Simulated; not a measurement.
Values are calculated unless marked as measured or tabulated.
Species: Hs II. Configuration: [Rn] 5f14 6d5 7s1 7p1 (not the ground configuration).

Code: a radial shooting solver on a logarithmic mesh with Libxc functionals. Model: Dirac Kohn-Sham, PBEsol, spin-unpolarised, spherical densities, finite nucleus; open shells fill j = l - 1/2 first; Fermi nuclear charge, rms radius 5.97 fm (estimated from 0.836 A^(1/3) + 0.57 fm).

Energy parts (Ry):
part                        energy
total                  -85702.1542
kinetic                117642.0220
electron-nucleus      -232948.5709
Hartree                 30889.6018
exchange-correlation    -1285.2070

Orbitals (lengths in bohr, moments of r in powers of bohr; <r^-3> diverges for s and p1/2):
orbital  occ.  eigenvalue (Ry)  <r^-3>      <r>  small-component weight
1s1/2       2        -12746.89       -  0.01052                1.87e-01
2s1/2       2        -2544.680       -  0.04320                4.58e-02
2p1/2       2        -2475.166       -  0.03387                4.64e-02
2p3/2       4        -1826.371   64330  0.04655                3.59e-02
3s1/2       2        -674.7468       -   0.1139                1.61e-02
3p1/2       2        -641.1023       -   0.1056                1.61e-02
3p3/2       4        -485.5786   17170   0.1282                1.30e-02
3d3/2       4        -432.6964    3104   0.1095                1.29e-02
3d5/2       6        -404.8989    2132   0.1158                1.22e-02
4s1/2       2        -188.7080       -   0.2447                6.19e-03
4p1/2       2        -172.4658       -   0.2405                6.11e-03
4p3/2       4        -128.8207    4941   0.2823                4.91e-03
4d3/2       4        -103.4064   867.5   0.2742                4.68e-03
4d5/2       6        -96.08704   575.5   0.2856                4.43e-03
4f5/2       6        -62.64556   154.5   0.2655                4.08e-03
4f7/2       8        -60.52627   140.9   0.2709                3.97e-03
5s1/2       2        -47.28865       -   0.4881                2.28e-03
5p1/2       2        -40.19572       -   0.4979                2.18e-03
5p3/2       4        -28.07636    1363   0.5824                1.70e-03
5d3/2       4        -17.72368   212.4   0.6225                1.46e-03
5d5/2       6        -15.97497   137.7   0.6491                1.36e-03
5f5/2       6         -4.04222   25.06   0.7935                9.12e-04
5f7/2       8         -3.71205   22.32   0.8142                8.72e-04
6s1/2       2         -8.38276       -    1.028                6.23e-04
6p1/2       2         -5.99685       -    1.112                5.31e-04
6p3/2       4         -3.74957   233.9    1.360                3.57e-04
6d3/2       4         -1.17328   20.06    1.879                1.82e-04
6d5/2       1         -1.01597   11.98    2.017                1.56e-04
7s1/2       1         -1.18883       -    2.598                9.50e-05
7p1/2       1         -0.72512       -    3.149                6.24e-05
7p3/2       0         -0.51367   21.80    3.927                4.02e-05

The highest occupied level is 7p1/2 at -9.866 eV. Summed over all electrons, <r^2> = 74.22 bohr^2, which gives a Langevin (diamagnetic) susceptibility term of -58.8 x 10^-6 cm^3/mol.

Run time: the calculation behind this took 0.25 s (wall time) on one thread (processor not recorded).
